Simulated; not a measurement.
Someone proposes this structure and relaxes it. H6O3Si2 (intended: SMILES O[SiH](O)O[SiH3]), all coordinates scaled by 1.40.

```xyz
11

O      2.7515     1.6360     1.5708
Si     0.9285     0.8601     0.2114
O      1.7937     0.0355    -1.8758
O     -0.2250    -0.9072     1.3774
Si    -2.2525    -1.3219     0.1432
H      3.3075     2.6798     0.8474
H     -0.3402     2.4453    -0.1487
H      2.5830    -1.0488    -1.5245
H     -3.3002    -2.8357     1.0637
H     -3.4331     0.3668     0.1173
H     -1.8133    -1.9098    -1.7823
```
Charge 0, spin multiplicity 1.

Method: PBE0/def2-TZVP, restricted.

After 73 energy evaluations the energy has fallen by 512.8 kcal/mol and the intended bonds are there. Against the start: Newly counted as bonds: O1–Si2 (2.40 → 1.64 Å), O1–H6 (1.39 → 0.96 Å), Si2–O3 (2.41 → 1.63 Å), Si2–O4 (2.41 → 1.62 Å), Si2–H7 (2.06 → 1.47 Å), O3–H8 (1.39 → 0.96 Å), O4–Si5 (2.41 → 1.64 Å), Si5–H9 (2.06 → 1.48 Å), and likewise Si5–H10 and Si5–H11. The end point (C1): minimum.

Final geometry:
```xyz
11

O      0.9967     0.8789     1.2404
Si     0.7555     0.7994    -0.3789
O      2.0917     0.3556    -1.2027
O     -0.4356    -0.2834    -0.5706
Si    -1.6902    -1.0261     0.1789
H      1.6795     1.4680     1.5636
H      0.3855     2.1083    -0.9444
H      2.4394    -0.5272    -1.0663
H     -1.1889    -2.0710     1.1074
H     -2.5033    -0.0426     0.9389
H     -2.5304    -1.6599    -0.8665
```

Bonds are judged by distance (1.2 times the sum of covalent radii, 1.32 for bridging hydrogen, 1.5 where pieces are held stiffly; atoms across a flat four-ring of two O, N, S or halogen bridges, and doubly bridged s-block atoms, are not joined).
